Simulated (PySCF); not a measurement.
**Simulated characterisation data**

- GIAO PBE0/pcSseg-1 shieldings
- structure optimised with GFN2-xTB
- program: PySCF
- non-relativistic, no solvent, one computed conformer, fast rotation and ring inversion assumed for equivalent nuclei

Referencing at the same level of theory: ¹H, ¹³C vs TMS. Where no couplings were computed, multiplicities follow the n + 1 count of equivalent neighbours, and m marks all less simple cases (inequivalent or close neighbours, rings, F or P nearby). Shifts are as computed. Against solution values, carbons near 30 ppm lie about +3 ppm off and those near 130 ppm about +5 ppm; carbons on Cl a further +6 ppm (rms about the fit 2.1 ppm; single classes can miss by 10 ppm). Of 1328 compounds with measured shifts, 309 miss one by over three times the rms of a fit or turn the order of signals round; such compounds aren't used in these exercises. Signals without a measured value on file couldn't be tested in this way; 1H shifts scatter by 0.2 ppm about their fit, and single ones miss by 0.5 ppm. Carbons bonded to Cl come out too deshielded.

Compound 1 (C₇H₁₀O). ¹H NMR (400 MHz, computed): δ 6.20 (m, 1H), 5.60 (m, 1H), 4.93 (d, 1H), 3.74 (s, 3H), 2.29 (m, 2H), 2.27 (m, 2H). ¹³C{¹H} NMR (computed): δ 168.1, 132.1, 123.8, 96.8, 55.6, 30.9, 27.5. Structure: 1-methoxy-1,3-cyclohexadiene.

Compound 2 (C₅H₈Cl₂). ¹H NMR (400 MHz, computed): δ 5.87 (t, 1H), 5.35 (m, 1H), 5.35 (m, 1H), 2.76 (d, 2H), 1.77 (s, 3H). ¹³C{¹H} NMR (computed): δ 147.6 (C), 125.1 (CH2), 85.4 (CH), 58.1 (CH2), 23.4 (CH3). Structure: SMILES C=C(C)CC(Cl)Cl.

Of two timed runs behind this (PBE0/pcSseg-1 NMR shielding; inputs of 15 to 18 atoms), the shorter took 30 s of wall time and the longer 81 s, on one thread of Intel Xeon Platinum 8259CL (where recorded). Some hosts were shared with other jobs.
